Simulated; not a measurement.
Values are calculated unless marked as measured or tabulated.
Species: Ds I. Configuration: [Rn] 5f14 6d8 7s2 (a chosen configuration; the ground configuration is not known).

Level of theory: scalar-relativistic Kohn-Sham, PBE, spin-polarised, spherical densities, finite nucleus; open shells are filled with parallel spins first (spin-orbit coupling, left out, can overturn this in heavy ions); Fermi nuclear charge, rms radius 6.05 fm (estimated from 0.836 A^(1/3) + 0.57 fm) (a radial shooting solver on a logarithmic mesh with Libxc functionals).

Energy parts (hartree):
part                        energy
total                  -44674.3909
kinetic                 58205.6754
electron-nucleus      -118238.8838
Hartree                 16017.9945
exchange-correlation     -659.1769

Orbitals (lengths in bohr, moments of r in powers of bohr):
orbital  occ.  eigenvalue (hartree)   <1/r>
1s down     1             -6722.180   178.5
1s up       1             -6722.180   178.5
2s up       1             -1356.037   42.17
2s down     1             -1356.035   42.17
2p up       3             -1032.277   30.60
2p down     3             -1032.275   30.60
3s up       1             -361.3836   15.10
3s down     1             -361.3828   15.10
3p up       3             -274.7595   11.96
3p down     3             -274.7586   11.96
3d up       5             -220.0331   10.80
3d down     5             -220.0315   10.80
4s up       1             -101.9367   6.607
4s down     1             -101.9349   6.607
4p up       3             -73.88373   5.424
4p down     3             -73.88208   5.424
4d up       5             -53.04790   4.858
4d down     5             -53.04592   4.858
4f up       7             -33.40503   4.503
4f down     7             -33.40313   4.503
5s up       1             -25.76740   3.119
5s down     1             -25.76287   3.119
5p up       3             -16.49329   2.567
5p down     3             -16.48938   2.567
5d up       5              -8.98566   2.186
5d down     5              -8.98190   2.186
6s up       1              -4.40217   1.395
6s down     1              -4.38512   1.399
5f up       7              -2.10730   1.729
5f down     7              -2.09954   1.732
6p up       3              -2.00205   1.067
6p down     3              -1.96970   1.071
7s up       1              -0.32477  0.4914
7s down     1              -0.29608  0.4812
6d up       5              -0.26138  0.6891
6d down     3              -0.22230  0.6828

The highest occupied level is 6d down at -6.049 eV. The electron density at the nucleus is 3.363e+07 e/bohr^3 (large components only). The density falls to 0.001 e/bohr^3 at r = 4.45 bohr. Spin moment in Bohr magnetons: 2. The spin density at the nucleus is 4.91 e/bohr^3 (1s -0.19, 2s -5.04, 3s 1.90, 4s 3.23, 5s 0.17, 6s -69.31, 7s 74.15). Summed over all electrons, <r^2> = 80.62 bohr^2, which gives a Langevin (diamagnetic) susceptibility term of -63.9 x 10^-6 cm^3/mol.

The calculation behind this took 0.56 s of wall time on one thread (processor not recorded).
